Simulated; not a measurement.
`C[O][SbH][F]` + `F[C](F)F`• → `C[O][Sb][F]`• + `FC(F)F`  (hydrogen abstraction from the Sb–H bond)

Isolated molecules relaxed with PBE0-D4/def2-TZVP; ΔE leaves out vibrations. CBS: MP2 limit from def2 TZ/QZ plus the TZ coupled-cluster correction, frozen cores. This one scheme is used for every species. DFT in def2-TZVPP. B3LYP here is the variant with VWN-RPA as its local correlation; programs differ in this. Open shells (•) are unrestricted, without spin–orbit coupling. Elements past krypton have def2 core potentials. For Sb outer-core shells are correlated without core-valence functions, which leaves a few kJ/mol of doubt a bond. Each species was taken in one conformer, which may not be the lowest.

Q: Is it downhill or uphill in electronic energy at CCSD(T)/CBS, and by how much? (An estimate is asked.)

A: the program gave: Downhill: ΔE = -43.7 kcal/mol.

Q: What do these levels give: B3LYP-D4, r2SCANh-D4, BHLYP-D4, CAM-B3LYP, RPA@PBE/def2-TZVPP, HF/def2-SVP, MP2/def2-TZVPP, SCS-MP2/def2-TZVPP, CCSD/def2-TZVPP, MP2/def2-QZVPP, SCS-MP2/def2-QZVPP, MP2/CBS(def2)? (Best estimate.)

A: the program gave: B3LYP-D4 -42.1, r2SCANh-D4 -40.3, BHLYP-D4 -42.7, CAM-B3LYP -42.9, RPA@PBE/def2-TZVPP -42.0, HF/def2-SVP -41.2, MP2/def2-TZVPP -44.9, SCS-MP2/def2-TZVPP -44.9, CCSD/def2-TZVPP -43.4, MP2/def2-QZVPP -45.1, SCS-MP2/def2-QZVPP -45.1, MP2/CBS(def2) -45.3 kcal/mol.

Largest T1 diagnostic among the species: 0.017.

From BLYP to BHLYP (50 % exact exchange), in def2-TZVPP and without D4, ΔE moves by −1.5 kcal/mol. In def2-TZVPP, CCSD(T) changes the Hartree–Fock value by −3.4 kcal/mol (the triples alone add +0.1 kcal/mol) and MP2 changes it by −5.1 kcal/mol. Leaving LDA and LC-ωPBE aside and taking each functional with its dispersion term where it has one, the values, not all of them listed here, spread over 4.9 kcal/mol, from ωB97M-V to r2SCAN-D4. LDA lies −1.5 kcal/mol from PBE without D4.

Wall times of runs on species here (4 to 8 atoms): LC-wPBE/def2-TZVPP single point, 0.7 s on 4 threads; B3LYP-D4/def2-TZVPP single point (4 runs), 0.85 to 6.5 s each on 2 to 4 threads; CCSD(T)/def2-SVP single point (4 runs), 0.5 to 7.5 s each on 2 to 4 threads; wB97M-V/def2-TZVPP single point (4 runs), 2.4 to 11 s each on 2 to 4 threads; PBE0-D4/def2-TZVP relaxation (4 runs), 3.8 to 45 s each on 2 to 4 threads; CCSD(T)/def2-TZVPP single point (4 runs), 4.3 s to 2.6 min each on 2 to 4 threads. The processor was Arm Neoverse V2 (where recorded). Some hosts were shared, and the program was a development build.
